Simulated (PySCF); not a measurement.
**fac-W(CS)3(CO)3: computed shieldings and shifts**

fac-W(CS)3(CO)3, C6O3S3W, point group C3v.

Bonds: W1-C2 2.026 Å, W1-C4 2.114 Å, W1-C6 2.026 Å, W1-C8 2.114 Å, W1-C10 2.025 Å, W1-C12 2.114 Å, C2-S3 1.547 Å, C4-O5 1.140 Å, C6-S7 1.547 Å, C8-O9 1.140 Å, C10-S11 1.547 Å, C12-O13 1.140 Å.

GIAO calculations in PySCF 2.14 on the PBE0-D3(BJ)/def2-SVP structure: isolated species, scalar relativity only through the core potential, equivalent atoms averaged; basis pcSseg-1 (def2-TZVP on W).

Q: Give the isotropic shieldings (ppm) with B3LYP, PBE0.

A: 
```csv
atoms,environment,B3LYP,PBE0
S3/S7/S11,sulfur bonded to C,130,138
O5/O9/O13,oxygen bonded to C,-91.9,-91.4
C2/C6/C10,"carbon bonded to S, W",-158.3,-150.8
C4/C8/C12,"carbon bonded to O, W",-32.8,-28.2
HOMO–LUMO gap (eV),–,3.84,4.18
```

Q: And the chemical shifts, against references computed in the same way?

A: 
| atoms | nucleus, reference | B3LYP | PBE0 |
| --- | --- | --- | --- |
| S3/S7/S11 | 33S, CS2 | 356 | 358 |
| O5/O9/O13 | 17O, H2O | 425.9 | 426.0 |
| C2/C6/C10 | 13C, TMS | 337.6 | 335.2 |
| C4/C8/C12 | 13C, TMS | 212.0 | 212.6 |

Q: Which part of the shielding of S3/S7/S11 depends on the functional?

A: Diamagnetic: B3LYP 1058, PBE0 1058 ppm; paramagnetic: B3LYP -928, PBE0 -920 ppm. The diamagnetic part, set mainly by inner electrons, hardly moves; the paramagnetic part goes with low-lying magnetically allowed excitations and carries the spread.

W is described by an effective core potential, so it has no shielding of its own here; spin–orbit effects on the atoms bonded to it, which can be large, are absent, and the values of these neighbours are rough. Unscaled 17O shifts of doubly bonded oxygen tend to come out too high, by tens of ppm or more. Experimental scales use liquid or dissolved standards, which lie at an offset from isolated H2O (liquid H2O: subtract about 36 ppm).

Wall-clock times with 13 atoms in the input: B3LYP/pcSseg-1 W:def2-TZVP NMR shielding, 54 s; PBE0/pcSseg-1 W:def2-TZVP NMR shielding, 82 s. They ran on one thread of Intel Xeon 6975P-C. The times give a sense of scale, and aren't a controlled comparison. The hosts were shared with other jobs, which can slow a run.
